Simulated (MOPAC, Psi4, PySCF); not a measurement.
Torsional profile of SMILES CCc1ccccc1N. Scanned: dihedral C1–C2–C3–C4; all other coordinates were relaxed at GFN2-xTB. Points at φ and −φ are mirror images. Heavy atoms are numbered in the order of the SMILES CCc1ccccc1N, hydrogens after them in the order of the atoms that carry them; the mirror image has the same energies with the sign of each dihedral reversed.

- PM3, restricted, heats of formation // GFN2-xTB (MOPAC)
- RHF/6-31G* = restricted Hartree-Fock/6-31G*, spherical d, density fitting // GFN2-xTB (PySCF)
- PM7, restricted, heats of formation // GFN2-xTB (MOPAC)
- PBE-D3(BJ)/def2-SVP // GFN2-xTB (Psi4)

Energies relative to the lowest point of each profile, in eV; the last columns give the difference from PBE-D3(BJ):

| φ / ° | PM3 | RHF/6-31G* | PM7 | PBE-D3(BJ)/def2-SVP | PM3 − PBE-D3(BJ)/def2-SVP | RHF/6-31G* − PBE-D3(BJ)/def2-SVP | PM7 − PBE-D3(BJ)/def2-SVP |
|---|---|---|---|---|---|---|---|
| -165 | 0.216 | 0.291 | 0.218 | 0.254 | -0.038 | 0.037 | -0.036 |
| -150 | 0.169 | 0.245 | 0.166 | 0.220 | -0.051 | 0.025 | -0.054 |
| -135 | 0.137 | 0.145 | 0.138 | 0.121 | 0.016 | 0.024 | 0.016 |
| -120 | 0.062 | 0.042 | 0.044 | 0.033 | 0.029 | 0.009 | 0.011 |
| -105 | 0.013 | 0.000 | 0.000 | 0.000 | 0.013 | 0.000 | 0.000 |
| -90 | 0.000 | 0.014 | 0.001 | 0.018 | -0.018 | -0.004 | -0.017 |
| -75 | 0.006 | 0.037 | 0.011 | 0.056 | -0.050 | -0.019 | -0.044 |
| -60 | 0.014 | 0.082 | 0.037 | 0.094 | -0.080 | -0.012 | -0.057 |
| -45 | 0.052 | 0.083 | 0.073 | 0.094 | -0.041 | -0.011 | -0.021 |
| -30 | 0.061 | 0.059 | 0.073 | 0.062 | -0.001 | -0.003 | 0.011 |
| -15 | 0.054 | 0.032 | 0.064 | 0.027 | 0.027 | 0.006 | 0.037 |
| 0 | 0.050 | 0.028 | 0.058 | 0.015 | 0.035 | 0.013 | 0.044 |
| 15 | 0.054 | 0.032 | 0.064 | 0.027 | 0.027 | 0.006 | 0.037 |
| 30 | 0.061 | 0.059 | 0.073 | 0.062 | -0.001 | -0.003 | 0.011 |
| 45 | 0.052 | 0.083 | 0.073 | 0.094 | -0.041 | -0.011 | -0.021 |
| 60 | 0.014 | 0.082 | 0.037 | 0.094 | -0.080 | -0.012 | -0.057 |
| 75 | 0.006 | 0.037 | 0.011 | 0.056 | -0.050 | -0.019 | -0.044 |
| 90 | 0.000 | 0.014 | 0.001 | 0.018 | -0.018 | -0.004 | -0.017 |
| 105 | 0.013 | 0.000 | 0.000 | 0.000 | 0.013 | 0.000 | 0.000 |
| 120 | 0.062 | 0.042 | 0.044 | 0.033 | 0.029 | 0.009 | 0.011 |
| 135 | 0.137 | 0.145 | 0.138 | 0.121 | 0.016 | 0.024 | 0.016 |
| 150 | 0.169 | 0.245 | 0.166 | 0.220 | -0.051 | 0.025 | -0.054 |
| 165 | 0.216 | 0.291 | 0.218 | 0.254 | -0.038 | 0.037 | -0.036 |
| 180 | 0.242 | 0.299 | 0.244 | 0.257 | -0.014 | 0.042 | -0.013 |

PM3 is furthest from PBE-D3(BJ)/def2-SVP at -60 (-0.080 eV, below); its mean absolute difference over the points is 0.032 eV.

RHF/6-31G* is furthest from PBE-D3(BJ)/def2-SVP at 180 (0.042 eV, above); its mean absolute difference over the points is 0.015 eV.

PM7 is furthest from PBE-D3(BJ)/def2-SVP at -60 (-0.057 eV, below); its mean absolute difference over the points is 0.028 eV.
